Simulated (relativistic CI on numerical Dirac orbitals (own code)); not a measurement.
## One change at a time: Fl76+

Base calculation: Dirac-Coulomb-Breit CI, KLI orbitals optimised for each configuration, a model potential for QED, unscaled Slater integrals.

Configuration list (outside the closed core [Ar] 3d10): 4s²4p⁶4d², 4s²4p⁶4d4f, 4s²4p⁵4d³, 4s²4p⁵4d²4f, 4s4p⁶4d³, 4s4p⁶4d²4f, 4s²4p⁶4f5s, 4s²4p⁶4d5s, 4s²4p⁶4d5p, 4s²4p⁶4f², 4s²4p⁵4f³, 4s4p⁶4f³, 4s²4p⁶4f5p, 4s²4p⁵4f²5p, 4s4p⁶4f²5p. Double excitations out of closed p, d and f shells are left out; levels of such configurations are missing from the list, as are those of other unlisted configurations, and high levels can miss mixing partners.

The lowest level and the first level of each name with at least 55 % of one term (blank where a level has no safe partner in the second run):

```
          Level  Base (eV)  Shift (eV)
  4s²4p⁶4d² ³F2      0.000       0.000
  4s²4p⁶4d² ³P0     17.544      +0.274
  4s²4p⁶4d² ³F3    174.083      +0.017
  4s²4p⁶4d² ¹G4    184.536      +0.258
  4s²4p⁶4d² ³P1    184.589      +0.377
  4s²4p⁶4d² ³F4    354.036      +0.141
  4s²4p⁶4d² ¹S0    377.889      -0.182
4s²4p⁶4d4f ³H°4    540.494            
4s²4p⁶4d4f ³H°5    612.355            
 4s²4p⁵4d³ ³I°7    674.471
```

At this charge energies of transitions that change n are usually good to better than 1 %, and those within a shell (Δn = 0) to a few per cent.

Question: One thing was changed in a second run, which moved the levels as shown. Which?
A. QED terms removed
B. only the first configuration
C. Breit term removed
D. valence Slater integrals scaled by 0.9

Answer: B. Only the first configuration. With fewer configurations the levels that remain lose their mixing partners.

LS names give the leading component of a level, which can be under half, so a name can repeat, a term be missing and a line seem to break the LS rules.

Cost: of two timed runs behind this, the shorter took 0.09 s of wall time and the longer 2.1 s, on one thread of Arm Neoverse N1. The hosts were shared, so the times are rough.
